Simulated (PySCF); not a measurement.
Isomers of C6H8O3, one GFN2-xTB conformer each. Single-point energies are computed at PBE0/pcSseg-1 (PySCF, gas phase, no added dispersion term), electronic only.

| SMILES | GFN2-xTB relative energy (kcal/mol) |
| --- | --- |
| O=CO[C@@H]1CC[C@H]2O[C@@H]12 | 2.7 |
| CC1=C[C@@H](OC=O)OC1 | 4.4 |
| CCO[C@H]1C=COC1=O | 9.2 |
| C=CO/C=C(\C)OC=O | 27.3 |
| O=COC1=COCCC1 | 0.0 |
| C=C[C@@H]1OC[C@@H]1C(=O)O | 25.7 |

Conformers: `[O:1]=[CH:2][O:3][C@@H:4]1[CH2:5][CH2:6][C@H:7]2[O:8][C@@H:9]12` with O1–C2–O3–C4 0°, C2–O3–C4–C5 -120°, O3–C4–C5–C6 -88°, C4–C5–C6–C7 -28°, C5–C6–C7–O8 -45°, C6–C7–O8–C9 98°; `[CH3:1][C:2]1=[CH:3][C@@H:4]([O:5][CH:6]=[O:7])[O:8][CH2:9]1` with C3–C4–O5–C6 -132°, C4–O5–C6–O7 4°, C2–C3–C4–O5 -107°, C3–C4–O8–C9 -15°, C4–O8–C9–C2 14°, C1–C2–C9–O8 173°; `[CH3:1][CH2:2][O:3][C@H:4]1[CH:5]=[CH:6][O:7][C:8]1=[O:9]` with C1–C2–O3–C4 -178°, C2–O3–C4–C5 173°; `[CH2:1]=[CH:2][O:3]/[CH:4]=[C:5](\[CH3:6])[O:7][CH:8]=[O:9]` with C1–C2–O3–C4 -179°, C2–O3–C4–C5 -179°, C4–C5–O7–C8 2°, C5–O7–C8–O9 0°; `[O:1]=[CH:2][O:3][C:4]1=[CH:5][O:6][CH2:7][CH2:8][CH2:9]1` with O1–C2–O3–C4 1°, C2–O3–C4–C5 -5°, C4–C5–O6–C7 -9°, C5–O6–C7–C8 41°, O6–C7–C8–C9 -61°, C7–C8–C9–C4 47°; `[CH2:1]=[CH:2][C@@H:3]1[O:4][CH2:5][C@@H:6]1[C:7](=[O:8])[OH:9]` with C1–C2–C3–O4 3°, C5–C6–C7–O8 -6°, C6–C7–O9–H 179°.

Question: What does PBE0/pcSseg-1 give for the same structures?

Answer: 
```csv
SMILES,PBE0/pcSseg-1 E (Eh),PBE0/pcSseg-1 (kcal/mol),GFN2-xTB (kcal/mol),point group
CC1=C[C@@H](OC=O)OC1,-458.54278,0.0,4.4,C1
O=COC1=COCCC1,-458.53525,4.7,0.0,C1
O=CO[C@@H]1CC[C@H]2O[C@@H]12,-458.53242,6.5,2.7,C1
CCO[C@H]1C=COC1=O,-458.52830,9.1,9.2,C1
C=C[C@@H]1OC[C@@H]1C(=O)O,-458.51808,15.5,25.7,C1
C=CO/C=C(\C)OC=O,-458.50137,26.0,27.3,near Cs
```

GFN2-xTB puts O=COC1=COCCC1 lowest instead; measured from each level's own lowest isomer, the values differ by up to 10.2 kcal/mol (C=C[C@@H]1OC[C@@H]1C(=O)O: 25.7 against 15.5). Neighbours under 2.5 kcal/mol apart (O=COC1=COCCC1 and O=CO[C@@H]1CC[C@H]2O[C@@H]12) can change places with a better method, another conformer or zero-point energy.

Question: Which frontier levels, dipoles and rotational constants go with these structures?

Answer: 
```tsv
SMILES	HOMO (eV, PBE0/pcSseg-1)	LUMO (eV)	dipole (D)	A, B, C (MHz)
CC1=C[C@@H](OC=O)OC1	-7.46	-0.16	4.21	4627, 920.6, 843.8
O=COC1=COCCC1	-6.36	-0.17	3.48	3744, 1118, 887.3
O=CO[C@@H]1CC[C@H]2O[C@@H]12	-7.94	0.12	2.89	3918, 1084, 993.2
CCO[C@H]1C=COC1=O	-7.38	-1.05	2.87	3331, 1124, 898.9
C=C[C@@H]1OC[C@@H]1C(=O)O	-7.46	-0.09	2.49	2296, 1511, 1220
C=CO/C=C(\C)OC=O	-6.26	-0.41	1.06	2985, 884.2, 685.1
```

Timing: 6 timed runs behind this (PBE0/pcSseg-1 NMR shielding; inputs of 17 atoms) took 15 to 93 s of wall time each (median 28 s), on one thread of various Arm Neoverse and Intel Xeon processors (where recorded). Some hosts were shared with other jobs.
